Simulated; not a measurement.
Dy, 66 electrons, occupied as [Xe] 4f9.5 5d0.5 6s2 (fractional occupations, a model configuration). Method: scalar-relativistic Kohn-Sham, PBE, spin-unpolarised, spherical densities, point nucleus; computed with a radial shooting solver on a logarithmic mesh with Libxc functionals.

Local quantities along the radius. ELF = 1/(1 + alpha^2) is the electron localisation function; alpha = (tau - tau_W)/tau_unif compares the Pauli kinetic energy density with that of the uniform gas. tau is taken from the large components.

r (bohr)	ELF	alpha
0.0007585	0.999	0.02343
0.000883	0.999	0.02354
0.001036	0.999	0.02381
0.001206	0.999	0.02424
0.001404	0.999	0.02487
0.001648	0.999	0.02580
0.001918	0.999	0.02699
0.002233	0.999	0.02855
0.002621	0.999	0.03070
0.003051	0.999	0.03338
0.003552	0.999	0.03688
0.004168	0.998	0.04177
0.004853	0.998	0.04801
0.005695	0.997	0.05700
0.00663	0.995	0.06893
0.007718	0.993	0.08586
0.009057	0.988	0.1121
0.01054	0.978	0.1498
0.01227	0.959	0.2080
0.0144	0.915	0.3053
0.01677	0.830	0.4525
0.01952	0.687	0.6756
0.02291	0.503	0.9935
0.02667	0.373	1.297
0.03105	0.327	1.434
0.03644	0.375	1.292
0.04242	0.496	1.009
0.04938	0.634	0.7597
0.05795	0.727	0.6136
0.06746	0.740	0.5920
0.07853	0.672	0.6990
0.09216	0.509	0.9814
0.1073	0.366	1.315
0.1259	0.355	1.347
0.1466	0.489	1.022
0.1706	0.657	0.7227
0.2002	0.739	0.5944
0.2331	0.690	0.6699
0.2714	0.470	1.061
0.3185	0.245	1.755
0.3708	0.291	1.559
0.4316	0.542	0.9189
0.5065	0.706	0.6461
0.5897	0.703	0.6493
0.6865	0.590	0.8335
0.8056	0.409	1.201
0.9378	0.321	1.454
1.092	0.377	1.287
1.281	0.517	0.9670
1.492	0.587	0.8387
1.736	0.532	0.9370
2.038	0.347	1.371
2.372	0.176	2.164
2.784	0.126	2.634
3.241	0.215	1.911
3.773	0.476	1.049
4.427	0.718	0.6264
5.154	0.771	0.5455
6	0.678	0.6893
7.041	0.399	1.227
8.197	0.115	2.768
9.543	0.016	7.952
11.2	0.001	30.80
13.04	0.000	134.1

On this mesh the ELF has minima near r = 0.031, 0.13, 0.32, 0.94, 2.8 bohr, which separate the shells, and maxima near 0.067 (0.74), 0.20 (0.74), 0.51 (0.71), 1.5 (0.59), 5.2 (0.77).

Self-consistent cycle (total energy in hartree, residual of the potential): 1: -12155.97403, 3e+00; 2: -12156.91515, 2e+00; 3: -12157.18412, 7e-01; 4: -12157.19612, 5e-02; 5: -12157.19682, 2e-02; 6: -12157.19710, 4e-02; 7: -12157.19737, 2e-02; 8: -12157.19745, 6e-03; 9: -12157.19746, 7e-04; 10: -12157.19746, 8e-06; 11: -12157.19746, 2e-05; 12: -12157.19746, 1e-05; 13: -12157.19746, 2e-07; 14: -12157.19746, 1e-07; 15: -12157.19746, 9e-10.

The run behind this needed 0.17 s (wall time) on one thread of Arm Neoverse V2. The host was shared with other jobs, which can slow a run.
